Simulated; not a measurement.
One change: `C=COC=O` becomes `O=C[O][SnH3]`.

PBE0-D4/def2-TZVP geometries, multiplicity 1. Each molecule was computed in one conformer, which needn't be the lowest.

Elements past krypton have def2 core potentials.

```
                                          property  `C=COC=O`
               HOMO–LUMO gap (PBE/def2-TZVPP) / eV       4.70
               LUMO energy (B3LYP/def2-TZVPP) / eV      -0.97
             LUMO energy (ωB97M-V/def2-TZVPP) / eV       1.56
             HOMO energy (ωB97M-V/def2-TZVPP) / eV      -9.88
    size of the dipole moment (PBE/def2-TZVPP) / D       1.67
size of the dipole moment (ωB97M-V/def2-TZVPP) / D       1.70
```

**Question.** Give the same properties after the change, and the shifts. (An estimate is asked.)

**Answer.** Computed: 
```csv
property,`O=C[O][SnH3]`,shift
HOMO–LUMO gap (PBE/def2-TZVPP) / eV,5.30,0.60
LUMO energy (B3LYP/def2-TZVPP) / eV,-0.91,0.06
LUMO energy (ωB97M-V/def2-TZVPP) / eV,0.85,-0.71
HOMO energy (ωB97M-V/def2-TZVPP) / eV,-10.71,-0.83
size of the dipole moment (PBE/def2-TZVPP) / D,1.42,-0.25
size of the dipole moment (ωB97M-V/def2-TZVPP) / D,1.53,-0.17
```

The zero-point energy changes by -59.6 kJ/mol with -3 modes. Dipoles are sizes alone; their direction can turn.

B3LYP here is the variant with VWN-RPA as its local correlation; programs differ in this.

Positive LUMOs are unbound, so they and the gaps depend on the basis.

Wall-clock times of runs on species here (8 to 9 atoms): PBE0-D4/def2-TZVPP single point (2 runs), 3 to 3.9 s each; B97M-V/def2-TZVPP single point (2 runs), 11 to 15 s each; wB97M-V/def2-TZVPP single point (2 runs), 12 to 16 s each; PBE0-D4/def2-TZVP relaxation (2 runs), 28 to 49 s each; PBE0-D4/def2-TZVP vibrational analysis (2 runs), 2.3 to 2.4 min each. They ran on 2 threads of Arm Neoverse V1. The hosts were shared with other jobs. The program was a development build.
